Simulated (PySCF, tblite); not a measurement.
Isomers of [C6H12OP]+ (charge +1), one GFN2-xTB conformer each. Single-point energies are computed at PBE0/pcSseg-1 (PySCF, gas phase, no added dispersion term), electronic only.

**Question.** Rank them by PBE0/pcSseg-1 energy, lowest first (kcal/mol).
A. `[CH2:1]=[CH:2][PH+:3]1[CH2:4][CH2:5][O:6][CH2:7][CH2:8]1` (charge +1) with C1–C2–P3–C4 -7°, C2–P3–C4–C5 -172°, P3–C4–C5–O6 -7°, C4–C5–O6–C7 80°, C5–O6–C7–C8 -73°
B. `[CH3:1][PH+:2]1[CH2:3][CH2:4][C:5](=[O:6])[CH2:7][CH2:8]1` (charge +1) with C1–P2–C3–C4 173°, P2–C3–C4–C5 -57°, C3–C4–C5–O6 -112°, C4–C5–C7–C8 -68°
C. `[CH3:1]/[CH:2]=[CH:3]\[PH2+:4][CH2:5][C:6]([CH3:7])=[O:8]` (charge +1) with C2–C3–P4–C5 176°, C3–P4–C5–C6 71°, P4–C5–C6–C7 -179°
D. `[CH2:1]=[CH:2][C@@H:3]1[CH2:4][P@+:5]1([CH3:6])[CH2:7][OH:8]` (charge +1) with C1–C2–C3–C4 -151°, C4–P5–C7–O8 88°, P5–C7–O8–H 174°

**Answer.** B (0.0), C (27.3), A (31.4), D (46.7).

As drawn, the highest has a three-membered ring and an O–H bond, which the lowest lacks. Neighbours under 5.0 kcal/mol apart (C/C=C\[PH2+]CC(C)=O and C=C[PH+]1CCOCC1) can change places with a better method, another conformer or zero-point energy. GFN2-xTB itself gives, in the same order: 0.0, 18.0, 19.4, 47.8. Both levels put the same isomer lowest; measured from each level's own lowest isomer, the values differ by up to 12.0 kcal/mol (C=C[PH+]1CCOCC1: 19.4 against 31.4).

**Question.** Which frontier levels and rotational constants go with these structures?

**Answer.** 
| SMILES | HOMO (eV, PBE0/pcSseg-1) | LUMO (eV) | A, B, C (MHz) |
| --- | --- | --- | --- |
| C[PH+]1CCC(=O)CC1 | -11.25 | -4.81 | 3278, 1207, 1003 |
| C/C=C\[PH2+]CC(C)=O | -12.15 | -5.24 | 4423, 841.6, 786.4 |
| C=C[PH+]1CCOCC1 | -12.30 | -5.29 | 3477, 1246, 1016 |
| C=C[C@@H]1C[P@+]1(C)CO | -11.44 | -5.08 | 2889, 1032, 902.5 |

**Question.** What happens when harmonic zero-point energies from GFN2-xTB frequencies are added?

**Answer.** 
| SMILES | ZPE (kcal/mol) | electronic (kcal/mol) | with ZPE (kcal/mol) |
| --- | --- | --- | --- |
| C[PH+]1CCC(=O)CC1 | 103.5 | 0.0 | 0.0 |
| C/C=C\[PH2+]CC(C)=O | 100.5 | 27.3 | 24.3 |
| C=C[PH+]1CCOCC1 | 103.6 | 31.4 | 31.4 |
| C=C[C@@H]1C[P@+]1(C)CO | 101.6 | 46.7 | 44.9 |

The zero-point energies span 3.1 kcal/mol. The order is unchanged.

Wall time of the runs with 20 atoms in the input, where recorded: PBE0/pcSseg-1 NMR shielding in PySCF (4 runs), 34 to 97 s each. They ran on one thread of Arm Neoverse N1 or Arm Neoverse V1 (where recorded). Each time covers all that its run computed. Some hosts were shared, so the times are rough.
